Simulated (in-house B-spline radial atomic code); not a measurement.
Radial electron density of Po⁸⁺, [Xe] 4f14 5d8. Level of theory: scalar-relativistic (X2C) CAM-B3LYP, spin-polarised, spherical fractional occupations, Fermi nucleus of rms radius 5.5628 fm; calculated with a radial B-spline atomic code at the basis-set limit.

Caution: exact exchange at fractional occupations of open shells leaves self-interaction of up to several eV.

One-electron X2C: radii and densities carry no picture-change correction, so inner-shell <1/r> comes out high (for 1s by about 2 % at Z = 33, 5 % at 54, 10 % at 75, 30 % at 118) and <r> low.

Columns: r (bohr), 4πr²n(r) (electrons per bohr), bar.

```
0.000238    3.777 #
0.000293    4.984 #
 0.00036    6.526 ##
0.000442    8.499 ##
0.000543    11.03 ###
0.000667    14.25 ####
 0.00082    18.33 #####
 0.00101     23.5 ######
 0.00124     29.8 ########
 0.00152    37.42 ##########
 0.00187    46.68 #############
  0.0023    57.48 ################
 0.00282    69.47 ###################
 0.00347    82.62 #######################
 0.00426    95.82 ##########################
 0.00524    108.1 ##############################
 0.00643    117.8 ################################
 0.00791    123.4 ##################################
 0.00971    123.6 ##################################
  0.0119    118.8 #################################
  0.0147    110.7 ###############################
   0.018    104.5 #############################
  0.0221    105.4 #############################
  0.0272    117.3 ################################
  0.0334    137.4 ######################################
  0.0411    155.9 ###########################################
  0.0505    159.6 ############################################
   0.062    145.6 ########################################
  0.0762    127.9 ###################################
  0.0937    127.4 ###################################
   0.115      144 ########################################
   0.141    149.8 #########################################
   0.174    124.2 ##################################
   0.214    92.23 #########################
   0.262    88.71 ########################
   0.323      102 ############################
   0.396    93.96 ##########################
   0.487    62.96 #################
   0.598    37.89 ##########
   0.735    28.92 ########
   0.904    24.34 #######
    1.11    16.39 #####
    1.36    8.009 ##
    1.68    2.603 #
    2.06    0.579 
    2.53  0.07663 
    3.11 0.005161 
    3.82 0.0001481
```

On this grid the curve has 4 maxima, near 0.00971, 0.0505, 0.141, 0.323 bohr.

The 5d down radial function P(r) = rR(r), positive near the nucleus:

```tsv
r (bohr)	P
0.00524	0.001307
0.00791	0.003782
0.0119	0.01061
0.018	0.02888
0.0272	0.0729
0.0411	0.1635
0.062	0.3022
0.0937	0.4032
0.141	0.2504
0.214	-0.2581
0.323	-0.5838
0.487	-0.05524
0.735	0.8644
1.11	1.056
1.68	0.5188
2.53	0.09896
3.82	0.004603
```

The calculation behind this took 3.9 s on one thread (processor not recorded).
